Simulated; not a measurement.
Results of a calculation; reference values are marked as such.
All-electron atom: Cn I in [Rn] 5f14 6d8 7s2 6f2 (a chosen configuration; the ground configuration is not known). Level of theory: Dirac Kohn-Sham, PW91, spin-unpolarised, spherical densities, finite nucleus; open shells fill j = l - 1/2 first; Fermi nuclear charge, rms radius 6.07 fm (estimated from 0.836 A^(1/3) + 0.57 fm) (a radial shooting solver on a logarithmic mesh with Libxc functionals).

Unscreened Slater integrals over Kohn-Sham orbitals (cm^-1). Large and small components are both included. Empty in this configuration: 7p1/2.

integral          value
F0(6f5/2,6f5/2)   19212
F2(6f5/2,6f5/2)  9958.8
F4(6f5/2,6f5/2)  6479.7
F0(6f5/2,6d5/2)   25287
F2(6f5/2,6d5/2)  2083.0
F4(6f5/2,6d5/2)  601.69
G1(6f5/2,6d5/2)  681.68
G3(6f5/2,6d5/2)  399.84
G5(6f5/2,6d5/2)  277.12
F0(6f5/2,7s1/2)   25207
G3(6f5/2,7s1/2)  823.91
F0(6f5/2,6d3/2)   25300
F2(6f5/2,6d3/2)  1864.9
G1(6f5/2,6d3/2)  546.36
G3(6f5/2,6d3/2)  323.20
F0(6f5/2,7p1/2)   25111
G2(6f5/2,7p1/2)  1603.4
F0(6d5/2,6d5/2)  118570
F2(6d5/2,6d5/2)   63366
F4(6d5/2,6d5/2)   42575
F0(6d5/2,7s1/2)   99423
G2(6d5/2,7s1/2)   36472
F0(6d5/2,6d3/2)  122290
F2(6d5/2,6d3/2)   65171
G2(6d5/2,6d3/2)   64806
G4(6d5/2,6d3/2)   43614
F0(6d5/2,7p1/2)   88567
G3(6d5/2,7p1/2)   21279
F0(7s1/2,7s1/2)   89297
F0(7s1/2,6d3/2)  101240
G2(7s1/2,6d3/2)   32361
F0(7s1/2,7p1/2)   81766
G1(7s1/2,7p1/2)   54966
F0(6d3/2,6d3/2)  126470
F2(6d3/2,6d3/2)   67691
F0(6d3/2,7p1/2)   89774
G1(6d3/2,7p1/2)   25207
F0(7p1/2,7p1/2)   76150

Cost: the run behind this took 0.28 s of wall time on one thread (processor not recorded).
